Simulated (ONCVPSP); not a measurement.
**Building the ONCV potential for Zr (Z = 40) (PBE, scalar-relativistic).**

```json
{
  "Element": "Zr",
  "Generator": "ONCVPSP 4.0.1",
  "Type": "optimised norm-conserving Vanderbilt (ONCV)",
  "Functional": "PBE",
  "Relativity": "scalar-relativistic",
  "Frozen core": "[Ar] 3d10",
  "Valence charge": "12",
  "Reference configuration": "4s2 4p6 4d2 5s2",
  "Partial waves": "4s+5s: rc 2.15 bohr, ncon 4, nbas 8, qcut 6 1/bohr, 2 projectors; 4p: rc 1.60 bohr, ncon 4, nbas 7, qcut 10 1/bohr, 2 projectors, debl 3.8 Ha; 4d: rc 3.00 bohr, ncon 4, nbas 9, qcut 4.2 1/bohr, 2 projectors, debl 2.7 Ha",
  "Local potential": "polynomial inside 1.25 bohr (lpopt 5, dvloc0 3 Ha)",
  "Core correction": "Teter function, fcfact 1.75, rcfact 1.4"
}
```

All-electron outer shells of the reference configuration (PBE, scalar-relativistic, ld1.x):

| shell | level (eV) | outermost node (bohr) | outermost maximum (bohr) |
| --- | --- | --- | --- |
| 3d | -174.71 | – | 0.35 |
| 4s | -54.50 | 0.55 | 1.08 |
| 4p | -32.46 | 0.56 | 1.17 |
| 5s | -4.44 | 1.47 | 3.15 |
| 4d | -3.60 | 0.58 | 1.59 |

**Question.** Estimate the cutoffs (Ha) at which the residual kinetic energy of the hardest occupied pseudo-wave falls to 1 and 0.1 mHa per electron.

**Answer.** 27 Ha and 33 Ha.

**Question.** Does the potential have ghost states?

**Answer.** No bound ghost flagged; GHOST(+) flagged for d at 311.1 eV.

**Question.** Which valence shell sets the plane-wave cutoff?

**Answer.** 4p: 27 Ha for 1 mHa per electron, against 11 Ha for 4s.

**Question.** Tests: 4s2 4p6 4d2 5s1; 4s2 4p6 4d2 5s0; 4s2 4p6 4d1 5s0; 4s2 4p6 4d1 5s2 5p1. Which has the largest error in its energy relative to the reference configuration, and how large is it?

**Answer.** 4s2 4p6 4d1 5s2 5p1, with +68 meV (all-electron minus pseudo) on +3.00 eV.

Time and hardware: the ONCVPSP run behind this needed 4.1 s of wall time on one thread (processor not recorded).
